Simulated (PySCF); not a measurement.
**Spinor energies of Mt¹⁰⁵⁺ (meitnerium, charge +105)**

Start: [He] 2s2. Calculated with PySCF 2.14 in an uncontracted even-tempered set (16 s from 31 bohr⁻², ratio 2.6; 14 p from 41 bohr⁻², ratio 2.6; 7 d from 42 bohr⁻², ratio 2.8; 4 f from 770 bohr⁻², ratio 2.8): generalised Hartree-Fock with the X2C-1e Hamiltonian and a Gaussian nucleus; spin-orbit coupling (SO) screened by Boettger's factors.

```
spinor shell  electrons  ε, screened SO (eV)  weight of nominal j (screened SO)  rms radius, screened SO (bohr)
       1s1/2          2            -195397.0                              1.000                          0.0113
       2s1/2          2             -50417.6                              1.000                          0.0452
```

```csv
quantity,screened SO
E (hartree),-18327.18722
M_J,0
⟨J²⟩,0.000
⟨L²⟩,0.000
⟨S²⟩,0.000
```

Breit and QED terms are absent; they matter most for the inner s and p1/2 levels.

Densities and radii are taken from the X2C orbitals without a picture-change correction, which distorts them close to the nucleus.
